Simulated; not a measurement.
Spin states of HfI4, started from a rough parent molecule geometry. Each multiplicity (1, 3) was relaxed separately from this start (or a copy with other small noise):

```xyz
5

Hf    -0.0005     0.0075     0.0141
I      2.1490    -0.6327    -1.6221
I      0.8590     0.4181     2.5969
I     -1.1735     2.3113    -0.9585
I     -1.8341    -2.1043    -0.0305
```

Charge 0. Energies are electronic, without zero-point terms. Runs at multiplicity 5 are not shown (unconverged, doubtful or too high), so this orders the listed states alone. The multiplicity alone is fixed; the spatial state is the one that the search reached.

Task: Which multiplicity is lowest with PBE0/def2-TZVP with def2 ECPs (unrestricted), and by how much?

Result: Singlet < triplet. The singlet lies lowest; the triplet follows 64.5 kcal/mol above it.

```json
[
 {"state": "singlet", "ΔE (kcal/mol)": "0.0", "<S²>": "0.00", "point group": "Td", "bonding": "same bonds, tetrahedral", "Hessian": "minimum"},
 {"state": "triplet", "ΔE (kcal/mol)": "64.5", "<S²>": "2.01", "point group": "C2v", "bonding": "formed I–I, centre four-coordinate with largest angles of 117° and 117°, with a short I···I contact of 3.17 Å (bonds: 4 Hf–I, 1 I–I)", "Hessian": "minimum"}
]
```

- singlet: distances Hf1–I2 2.680 Å, Hf1–I3 2.680 Å, Hf1–I4 2.680 Å, Hf1–I5 2.680 Å; angles at Hf1 109, 109, 109, 109, 109, 109°.
- triplet: distances Hf1–I2 2.856 Å, Hf1–I3 2.689 Å, Hf1–I4 2.689 Å, Hf1–I5 2.856 Å; angles at Hf1 67, 115, 117, 117, 117, 117°.

Spin–orbit coupling is left out, which matters for heavy atoms.
